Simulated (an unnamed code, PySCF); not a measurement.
This triplet is an excited state, 1.18 eV above the relaxed singlet at the level B3LYP/cc-pVTZ // PBE0-D3(BJ)/def2-TZVP (unnamed code).

These are PBE0-D3(BJ)/def2-TZVP in PySCF 2.14.0 values and carry that method's errors.

```python
import json, numpy as np
from pyscf import gto, dft
from fastk import lowrank_exchange
atoms = """
C      2.223363    -0.172167    -0.026805
N      1.028760    -0.149379     0.010966
C     -0.246481    -0.166898     0.236926
O     -1.225721    -0.147766    -0.653374
H     -1.779926     0.636209    -0.540810
"""
def scf(charge, spin, dm0=None):
    mol = gto.M(atom=atoms, basis='def2-tzvp', ecp={}, charge=charge, spin=spin, verbose=4, max_memory=1680)
    mf = dft.KS(mol, xc='pbe0').density_fit(auxbasis="def2-universal-jkfit")
    mf.disp = 'd3bj'
    mf.grids.level = 3
    mf.conv_tol = 1e-8
    mf.max_cycle = 60
    mf.kernel(dm0)
    if not mf.converged:
        mf = mf.newton().run(mf.mo_coeff, mf.mo_occ).undo_soscf()
    return mf
mf = scf(0, 2)
lowrank_exchange(mf)  # same exchange matrices as the stock routine, built faster for response steps
mo, _, stable, _ = mf.stability(return_status=True)
if not stable:
    mf.kernel(mf.make_rdm1(mo, mf.mo_occ))
e, occ = np.ravel(mf.mo_energy), np.ravel(mf.mo_occ)
ev = 27.211386245988
occupied, empty = np.sort(e[occ > 0]) * ev, np.sort(e[occ == 0]) * ev
print("highest occupied levels (eV):", np.round(occupied[-6:], 3))
print("lowest empty levels (eV):", np.round(empty[:6], 3))
res = dict(converged=bool(mf.converged), energy=mf.e_tot, dispersion=float(mf.get_dispersion()) if mf.do_disp() else 0.0, nlc=bool(mf.do_nlc()), nao=mf.mol.nao, cycles=mf.cycles,
           occupied=occupied[-8:].tolist(), empty=empty[:8].tolist(), dipole=mf.dip_moment().tolist(), s2=float(mf.spin_square()[0]),
           mulliken=mf.mulliken_pop(verbose=3)[1].tolist(), meta_lowdin=mf.mulliken_meta(verbose=3)[1].tolist())
res["spin_pop"] = mf.mulliken_spin_pop(verbose=3)[1].tolist()
json.dump(res, open("result.json", "w"))
```

Output (fastk is a local helper that only speeds up exchange builds; the second block of atomic charges is the meta-Löwdin one):

```
nuclear repulsion = 90.537741580697
number of shells = 48
number of NR pGTOs = 192
number of NR cGTOs = 130
basis = def2-tzvp
ecp = {}

******** <class 'pyscf.df.df_jk.DFUKS'> ********
method = DFUKS
initial guess = minao
damping factor = 0
level_shift factor = 0
DIIS = <class 'pyscf.scf.diis.CDIIS'>
diis_start_cycle = 1
diis_space = 8
diis_damp = 0
SCF conv_tol = 1e-08
SCF conv_tol_grad = None
SCF max_cycles = 60
direct_scf = False
number electrons alpha = 15  beta = 13
XC library pyscf.dft.libxc version 7.1.2
    S. Lehtola, C. Steigemann, M. J. T. Oliveira, and M. A. L. Marques,  SoftwareX 7, 1–5 (2018)
XC functionals = pbe0
    C. Adamo and V. Barone,  J. Chem. Phys. 110, 6158 (1999)
    M. Ernzerhof and G. E. Scuseria,  J. Chem. Phys. 110, 5029 (1999)
radial grids:
    Treutler-Ahlrichs [JCP 102, 346 (1995); DOI:10.1063/1.469408] (M4) radial grids

becke partition: Becke, JCP 88, 2547 (1988); DOI:10.1063/1.454033
grids dens level: 3
symmetrized grids: False
small_rho_cutoff = 0
tot grids = 66032
******** <class 'pyscf.df.df.DF'> ********
auxbasis = def2-universal-jkfit
Calc dispersion correction with DFTD3.
Parameters: xc=pbe0, version=d3bj, atm=False
init E= -207.094001814908
  alpha nocc = 15  HOMO = -0.146383566503413  LUMO = -0.0423573013719185
  beta  nocc = 13  HOMO = -0.347182677819411  LUMO = -0.209212744332305

WARN: HOMO -0.146383566503413 >= LUMO -0.209212744332305

cycle= 1 E= -206.379858051324  delta_E= 0.714  |g|= 0.401  |ddm|= 1.52
  alpha nocc = 15  HOMO = -0.235727700667795  LUMO = -0.00280016217606871
  beta  nocc = 13  HOMO = -0.264843367219942  LUMO = -0.163542930416135
  HOMO = -0.235727700668  LUMO = -0.163542930416  gap/eV = 1.96425
cycle= 2 E= -206.271397845677  delta_E= 0.108  |g|= 0.666  |ddm|= 0.68
  alpha nocc = 15  HOMO = -0.221355288577236  LUMO = -0.00647020893742933
  beta  nocc = 13  HOMO = -0.32597006962266  LUMO = -0.123782898275095
  HOMO = -0.221355288577  LUMO = -0.123782898275  gap/eV = 2.65508
cycle= 3 E= -206.449870863343  delta_E= -0.178  |g|= 0.076  |ddm|= 0.421
  alpha nocc = 15  HOMO = -0.231626261496398  LUMO = -0.00326120480626102
  beta  nocc = 13  HOMO = -0.3237432166971  LUMO = -0.124373701732083
  HOMO = -0.231626261496  LUMO = -0.124373701732  gap/eV = 2.91849
cycle= 4 E= -206.451716458274  delta_E= -0.00185  |g|= 0.0589  |ddm|= 0.0814
  alpha nocc = 15  HOMO = -0.232557582918446  LUMO = -0.000875767769628055
  beta  nocc = 13  HOMO = -0.331551093285459  LUMO = -0.117076708332561
  HOMO = -0.232557582918  LUMO = -0.117076708333  gap/eV = 3.14239
cycle= 5 E= -206.453314541467  delta_E= -0.0016  |g|= 0.0149  |ddm|= 0.0444
  alpha nocc = 15  HOMO = -0.232974491782667  LUMO = -0.000813642423441507
  beta  nocc = 13  HOMO = -0.32702027322377  LUMO = -0.1142918956537
  HOMO = -0.232974491783  LUMO = -0.114291895654  gap/eV = 3.22952
cycle= 6 E= -206.453494425363  delta_E= -0.00018  |g|= 0.00662  |ddm|= 0.0212
  alpha nocc = 15  HOMO = -0.233697584628011  LUMO = -0.000969137943176435
  beta  nocc = 13  HOMO = -0.328638514323863  LUMO = -0.113393181333034
  HOMO = -0.233697584628  LUMO = -0.113393181333  gap/eV = 3.27365
cycle= 7 E= -206.453521899191  delta_E= -2.75e-05  |g|= 0.00349  |ddm|= 0.00819
  alpha nocc = 15  HOMO = -0.234161658844592  LUMO = -0.000937940507022006
  beta  nocc = 13  HOMO = -0.328134451281201  LUMO = -0.113601555479807
  HOMO = -0.234161658845  LUMO = -0.11360155548  gap/eV = 3.28061
cycle= 8 E= -206.453529681031  delta_E= -7.78e-06  |g|= 0.000972  |ddm|= 0.00409
  alpha nocc = 15  HOMO = -0.234047556315929  LUMO = -0.000840011688655551
  beta  nocc = 13  HOMO = -0.328047421506128  LUMO = -0.113433160657078
  HOMO = -0.234047556316  LUMO = -0.113433160657  gap/eV = 3.28208
cycle= 9 E= -206.453530631256  delta_E= -9.5e-07  |g|= 0.000277  |ddm|= 0.00147
  alpha nocc = 15  HOMO = -0.234100388152822  LUMO = -0.00084524805325259
  beta  nocc = 13  HOMO = -0.328067790854274  LUMO = -0.113488012833688
  HOMO = -0.234100388153  LUMO = -0.113488012834  gap/eV = 3.28203
cycle= 10 E= -206.453530778743  delta_E= -1.47e-07  |g|= 0.000121  |ddm|= 0.000564
  alpha nocc = 15  HOMO = -0.234088205774079  LUMO = -0.000834180595436607
  beta  nocc = 13  HOMO = -0.328020652264176  LUMO = -0.113481852118671
  HOMO = -0.234088205774  LUMO = -0.113481852119  gap/eV = 3.28187
cycle= 11 E= -206.45353081066  delta_E= -3.19e-08  |g|= 4.74e-05  |ddm|= 0.000271
  alpha nocc = 15  HOMO = -0.234094921567916  LUMO = -0.000831336970193775
  beta  nocc = 13  HOMO = -0.32801455127257  LUMO = -0.113486550956516
  HOMO = -0.234094921568  LUMO = -0.113486550957  gap/eV = 3.28192
cycle= 12 E= -206.453530815775  delta_E= -5.11e-09  |g|= 4e-05  |ddm|= 0.000129
  alpha nocc = 15  HOMO = -0.234090637242915  LUMO = -0.000832144497888265
  beta  nocc = 13  HOMO = -0.328021561004565  LUMO = -0.113479301980615
  HOMO = -0.234090637243  LUMO = -0.113479301981  gap/eV = 3.28200
Extra cycle  E= -206.453530815172  delta_E= 6.03e-10  |g|= 6.61e-05  |ddm|= 6.85e-05
converged SCF energy = -206.453530815172  <S^2> = 2.0273144  2S+1 = 3.0181546
uhf_internal: lowest eigs of H = [0.23032155 0.26456406 0.28868534]
<class 'pyscf.df.df_jk.DFUKS'> wavefunction is stable in the internal stability analysis
highest occupied levels (eV): [-11.125 -10.682  -9.467  -8.926  -8.143  -6.37 ]
lowest empty levels (eV): [-3.088 -1.924 -0.53  -0.023  0.703  1.03 ]
Calc dispersion correction with DFTD3.
Parameters: xc=pbe0, version=d3bj, atm=False
Dipole moment(X, Y, Z, Debye): -3.71813,  1.44795,  0.07077
 ** Mulliken atomic charges   ( Nelec_alpha | Nelec_beta ) **
charge of  0C =     -0.21150  (     3.38754      2.82396 )
charge of  1N =      0.08311  (     3.33649      3.58040 )
charge of  2C =      0.09615  (     3.70919      2.19466 )
charge of  3O =     -0.32095  (     4.23383      4.08712 )
charge of  4H =      0.35319  (     0.33295      0.31387 )
 ** Mulliken pop alpha/beta on meta-lowdin orthogonal AOs **
 ** Mulliken atomic charges   ( Nelec_alpha | Nelec_beta ) **
charge of  0C =     -0.10666  (     3.33065      2.77602 )
charge of  1N =     -0.04249  (     3.43122      3.61126 )
charge of  2C =      0.16890  (     3.63163      2.19947 )
charge of  3O =     -0.39628  (     4.28600      4.11029 )
charge of  4H =      0.37654  (     0.32050      0.30296 )
 ** Mulliken Spin Density (per atom)  **
spin density of  0 C =      0.56359
spin density of  1 N =     -0.24391
spin density of  2 C =      1.51453
spin density of  3 O =      0.14672
spin density of  4 H =      0.01908
```

Cost: around 60 core-seconds (rough).
